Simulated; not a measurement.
Computed with an electronic-structure code on PBE0-D4/def2-TZVP structures; ΔE is electronic, products minus reactants. CCSD(T)/CBS adds triple-zeta CCSD(T) − MP2 to the extrapolated MP2 energy (def2 sets, frozen cores). Functionals use def2-TZVPP. Each species was taken in one conformer, which may not be the lowest.

Reaction (substitution at a C–O bond): `CCC(C)(C)OC(C)=O` + `CB(O)F` → `CB(F)OC(C)=O` + `CCC(C)(C)O`

`CCC(C)(C)OC(C)=O`:

Z-matrix (Å, degrees):
```
C
C 1 1.518
H 1 1.092 2 111.0
H 1 1.092 2 110.4 3 -119.5
H 1 1.092 2 112.0 3 120.9
C 2 1.528 1 115.6 3 -55.8
H 2 1.095 1 109.6 3 65.7
H 2 1.095 1 110.0 3 -177.5
C 6 1.519 2 109.5 1 179.1
C 6 1.520 2 111.8 1 -56.6
O 6 1.458 2 103.3 1 62.2
H 9 1.092 6 110.3 2 -57.8
H 9 1.089 6 111.3 2 -179.0
H 9 1.092 6 109.3 2 61.0
H 10 1.088 6 111.1 2 -174.0
H 10 1.091 6 111.0 2 65.0
H 10 1.093 6 109.2 2 -54.0
C 11 1.335 6 121.6 2 -179.8
O 18 1.203 11 125.4 6 -0.3
C 18 1.501 11 110.2 6 179.5
H 20 1.087 18 109.5 11 176.9
H 20 1.091 18 110.1 11 55.5
H 20 1.092 18 109.7 11 -62.4
```

`CB(O)F`:

Z-matrix (Å, degrees):
```
C
B 1 1.558
H 1 1.094 2 110.3
H 1 1.090 2 112.6 3 121.6
H 1 1.094 2 110.2 3 -116.8
O 2 1.353 1 122.1 3 -121.7
F 2 1.343 1 119.9 3 58.3
H 6 0.962 2 112.8 1 -180.0
```

`CB(F)OC(C)=O`:

```xyz
13

C     0.221   -0.164    2.150
B     0.022    0.971    1.108
F     0.000    2.242    1.489
O    -0.113    0.828   -0.258
C    -0.359   -0.345   -0.904
C     0.013   -0.248   -2.348
O    -0.839   -1.299   -0.369
H    -0.759   -0.568    2.423
H     0.695    0.214    3.057
H     0.788   -1.007    1.755
H    -0.530    0.579   -2.810
H     1.078   -0.021   -2.438
H    -0.218   -1.182   -2.854
```

`CCC(C)(C)O`:

Cartesian coordinates in Å:
```
C -1.169 -1.301 -0.926
C 0.040 -1.213 -0.013
C 0.484 0.196 0.371
C 0.911 1.005 -0.846
C -0.595 0.933 1.153
O 1.614 -0.020 1.215
H -1.406 -2.345 -1.142
H -0.995 -0.804 -1.884
H -2.057 -0.854 -0.473
H -0.154 -1.755 0.918
H 0.899 -1.705 -0.480
H 1.695 0.477 -1.394
H 1.305 1.978 -0.537
H 0.075 1.191 -1.523
H -0.222 1.905 1.491
H -0.886 0.355 2.033
H -1.483 1.118 0.545
H 1.945 0.838 1.495
```

```json
{"species": "`CCC(C)(C)OC(C)=O`", "r2SCAN energy (Eh)": "-425.57521"}
{"species": "`CB(O)F`", "r2SCAN energy (Eh)": "-240.54610"}
{"species": "`CB(F)OC(C)=O`", "r2SCAN energy (Eh)": "-393.17513"}
{"species": "`CCC(C)(C)O`", "r2SCAN energy (Eh)": "-272.93139"}
```

(1) Work out ΔE.

Largest T1 diagnostic among the species: 0.014.

Answers

(1) ΔE = (-393.17513) + (-272.93139) − (-425.57521) − (-240.54610) = 0.01479 Eh = +9.3 kcal/mol. CCSD(T)/CBS gives +9.5 kcal/mol.

The D4 term adds +1.1 kcal/mol with B3LYP and +0.8 kcal/mol with PBE0; it sums over pairs of atoms, weighted by their polarisabilities, and B3LYP, whose exchange is more repulsive, gets the larger term. In def2-TZVPP, CCSD(T) changes the Hartree–Fock value by +2.6 kcal/mol (the triples alone add +0.6 kcal/mol) and MP2 changes it by +3.3 kcal/mol.

B3LYP here is the variant with VWN-RPA as its local correlation; programs differ in this.

Wall times of runs on species here (8 to 23 atoms): PBE0-D4/def2-TZVPP single point (4 runs), 1.9 to 23 s each on 2 to 5 threads, plus one NVIDIA H100 GPU for 3 of the runs; CCSD(T)/def2-TZVPP single point (4 runs), 5.5 to 81 s each on 2 to 5 threads, plus one NVIDIA H100 GPU for 3 of the runs; PBE0-D4/def2-TZVP relaxation (4 runs), 8.5 to 72 s each on 2 to 5 threads, plus one NVIDIA H100 GPU for 3 of the runs; PBE0-D4/def2-TZVP vibrational analysis, 2.2 min on 2 threads. The processor was AMD EPYC 7R13 (where recorded). Some hosts and some GPUs were shared, and the program was a development build.
